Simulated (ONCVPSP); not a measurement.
## PBE ONCV dataset for As, scalar-relativistic all-electron reference.

arsenic, optimised norm-conserving Vanderbilt (ONCV), made with ONCVPSP 4.0.1 (PBE, scalar-relativistic). Core [Ne], reference 3s2 3p6 3d10 4s2 4p3. Waves: 3s+4s: rc 0.40 bohr, ncon 4, nbas 8, qcut 38.9 1/bohr, 2 projectors; 3p+4p: rc 1.10 bohr, ncon 4, nbas 8, qcut 15.4 1/bohr, 2 projectors; 3d: rc 0.75 bohr, ncon 3, nbas 7, qcut 16.8 1/bohr, 3 projectors, debl 2.7 Ha. Local part: polynomial inside 0.30 bohr (lpopt 4, dvloc0 3 Ha). Core correction: Teter function, fcfact 4.75, rcfact 1.3.

All-electron outer shells of the reference configuration (PBE, scalar-relativistic, ld1.x):

```json
{"shell": "2s", "level (eV)": "-1486.76", "outermost node (bohr)": "0.06", "outermost maximum (bohr)": "0.17"}
{"shell": "2p", "level (eV)": "-1303.65", "outermost node (bohr)": "–", "outermost maximum (bohr)": "0.14"}
{"shell": "3s", "level (eV)": "-190.31", "outermost node (bohr)": "0.25", "outermost maximum (bohr)": "0.52"}
{"shell": "3p", "level (eV)": "-133.68", "outermost node (bohr)": "0.22", "outermost maximum (bohr)": "0.52"}
{"shell": "3d", "level (eV)": "-40.65", "outermost node (bohr)": "–", "outermost maximum (bohr)": "0.47"}
{"shell": "4s", "level (eV)": "-14.49", "outermost node (bohr)": "0.73", "outermost maximum (bohr)": "1.61"}
{"shell": "4p", "level (eV)": "-5.19", "outermost node (bohr)": "0.78", "outermost maximum (bohr)": "2.00"}
```

Task: Does the generator finish with these settings?

Result: No. ONCVPSP 4.0.1 stopped with "optimize: ERROR ps0norm > uunorm, code will stop": the continuity conditions at rc already need more norm inside rc than the all-electron wave has, so norm conservation cannot be met. It happened in the s channel.

The ONCVPSP run behind this lasted 0.34 s of wall time on one thread (processor not recorded).
